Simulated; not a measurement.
Calculated with an electronic-structure code (gas phase, PBE0-D4/def2-TZVP geometries, no zero-point term in ΔE). CCSD(T)/CBS adds triple-zeta CCSD(T) − MP2 to the extrapolated MP2 energy (def2 sets, frozen cores). This one scheme is used for every species. Functionals use def2-TZVPP. B3LYP here is the variant with VWN-RPA as its local correlation; programs differ in this. HSE06 is defined as in plane-wave codes. Each species was taken in one conformer, which may not be the lowest. Close contacts that the SMILES don't draw, and that count in the energies: H···Al 1.92 Å in `B[S][Al]([F])[F]`.

Consider the ligand exchange at the Al–S bond: `B[S][Al]([F])[F]` + H–F → `[F][Al]([F])[F]` + `BS`.

| level | ΔE (kcal/mol) | difference from CCSD(T)/CBS |
| --- | --- | --- |
| LDA (SPW92) | -11.1 | 4.1 |
| revPBE-D4 | -13.4 | 1.8 |
| B97M-V | -15.8 | -0.6 |
| BHLYP-D4 | -18.8 | -3.6 |
| CAM-B3LYP-D4 | -19.2 | -4.0 |
| ωB97X-V | -16.6 | -1.4 |
| revPBE | -15.4 | -0.2 |
| BLYP | -21.2 | -6.0 |
| B3LYP | -20.2 | -5.0 |
| HSE06 | -13.9 | 1.3 |
| RPA@PBE/def2-TZVPP | -16.9 | -1.7 |
| HF/def2-SVP | -22.7 | -7.5 |
| MP2/def2-QZVPP | -15.3 | -0.1 |
| HF/CBS(def2) | -24.8 | -9.6 |
| MP2/CBS(def2) | -14.6 | 0.6 |
| CCSD/CBS(def2) | -16.7 | -1.5 |
| CCSD(T)/CBS | -15.2 | 0 |

Largest T1 diagnostic among the species: 0.015.

At CCSD(T), def2-SVP lies −1.4 kcal/mol from the extrapolated value and def2-TZVPP −1.1 kcal/mol. The D4 term adds +1.9 kcal/mol with B3LYP and +1.0 kcal/mol with PBE0; it sums over pairs of atoms, weighted by their polarisabilities, and B3LYP, whose exchange is more repulsive, gets the larger term. In def2-TZVPP, CCSD(T) changes the Hartree–Fock value by +7.9 kcal/mol (the triples alone add +1.5 kcal/mol) and MP2 changes it by +8.4 kcal/mol.

CCSD(T)/CBS has its own doubt, a few kJ/mol and more with outer-core shells, so smaller differences from it don't rank the levels.

Wall times of runs on species here (2 to 7 atoms): CCSD(T)/def2-SVP single point (4 runs), 0.15 to 4.1 s each on 2 to 4 threads; PBE-D4/def2-TZVPP single point (4 runs), 0.2 to 3.1 s each on 2 to 4 threads; CCSD(T)/def2-TZVPP single point (4 runs), 0.25 to 70 s each on 2 to 4 threads; MP2/def2-QZVPP single point, 22 s on 2 threads. They ran on various AMD EPYC and Intel Xeon processors (where recorded). Some hosts were shared, so the times are rough. The program was a development build.
